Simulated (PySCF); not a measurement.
Where the electron goes

C4H11O2P.
Structure used (GFN2-xTB), in Å, numbered top down from 1:
```xyz
18
C4H11O2P angstrom
C     -2.517   -0.248    0.515
O     -1.738   -0.290   -0.662
C     -0.509   -0.936   -0.490
P      0.677    0.052    0.563
C      0.588    1.740   -0.139
C      2.329   -0.609    0.111
O      0.414   -0.012    2.009
H     -1.998    0.277    1.320
H     -2.760   -1.262    0.853
H     -3.433    0.280    0.256
H     -0.636   -1.926   -0.024
H     -0.087   -1.062   -1.490
H      0.839    1.749   -1.194
H      1.274    2.373    0.421
H     -0.426    2.111   -0.002
H      2.358   -1.663    0.379
H      2.551   -0.488   -0.944
H      3.065   -0.079    0.713
```

Method used: TDDFT PBE0/def2-SVPD, vertical, gas phase, core orbitals frozen in the response in PySCF 2.14.0, density-fitted response routines.

Frontier orbitals with the atoms that hold most of them (Löwdin shares over 4%, at most four atoms; ? is withheld):

```json
{"orbital": "HOMO-3", "ε (eV)": "-9.59", "atoms": "O2 44%, O7 14%, C1 12%, C3 8%"}
{"orbital": "HOMO-2", "ε (eV)": "-8.47", "atoms": "O2 34%, O7 32%, C1 7%, C3 6%"}
{"orbital": "HOMO-1", "ε (eV)": "-7.70", "atoms": "?"}
{"orbital": "HOMO", "ε (eV)": "?", "atoms": "?"}
{"orbital": "LUMO", "ε (eV)": "0.38", "atoms": "C6 14%, C5 13%, C3 10%, H17 9%"}
{"orbital": "LUMO+1", "ε (eV)": "0.95", "atoms": "C6 16%, O2 12%, H18 9%, C1 8%"}
{"orbital": "LUMO+2", "ε (eV)": "1.37", "atoms": "C5 13%, H11 12%, O2 10%, C3 8%"}
```

Task: Give the leading atoms of the HOMO.

Result: O7 (bonded to P) 30%; O2 (bonded to 2 C) 29%; C3 (bonded to O, P and 2 H) 12%; P4 (bonded to 3 C and O) 10%. By element: oxygen 58%, carbon 12% or more, phosphorus 10%.

Task: Give the leading atoms of the HOMO-1.

Result: O7 (bonded to P) 64%; P4 (bonded to 3 C and O) 14%; C5 (bonded to P and 3 H) 10%; C6 (bonded to P and 3 H) 7%. By element: oxygen 64% or more, carbon 17% or more, phosphorus 14%.

Task: What is the HOMO energy, and the HOMO–LUMO gap?

Result: ε(HOMO) = -7.01 eV; the gap is 7.38 eV (0.2714 hartree).

Task: The HOMO–LUMO gap is 7.38 eV. Where does the response calculation put the lowest singlet, and from which orbitals?

Result: S1 is at 6.31 eV (f = 0.020), 1.07 eV below the gap, made of HOMO→LUMO (92%). 

Task: Give energy, strength and leading configuration of S1, S2, S3 and S7, and follow the Löwdin shares of the leading atoms from the occupied to the empty orbital.

Result: 
- S1 (6.31 eV, f 0.020), HOMO→LUMO (92%): O7 30% → at most 9%, O2 29% → at most 9%, C6 at most 11% → 14%, C5 at most 11% → 13%
- S2 (6.77 eV, f 0.0095), HOMO→LUMO+1 (87%): O7 30% → at most 9%, O2 29% → 12%, C6 at most 11% → 16%
- S3 (7.04 eV, f 0.037), HOMO-1→LUMO (96%): O7 64% → at most 9%, P4 14% → at most 9%, C6 7% → 14%, C5 10% → 13%
- S7 (7.59 eV, f 0.019), HOMO-1→LUMO+1 (89%): O7 64% → at most 9%, P4 14% → at most 9%, C6 7% → 16%, O2 at most 7% → 12%

Löwdin shares depend on the basis, the more so with diffuse functions.

Time: 81 s; peak memory 0.90 GiB. Hardware: Arm Neoverse N1, one thread, no GPU (shared host).

One conformer stands for the species.
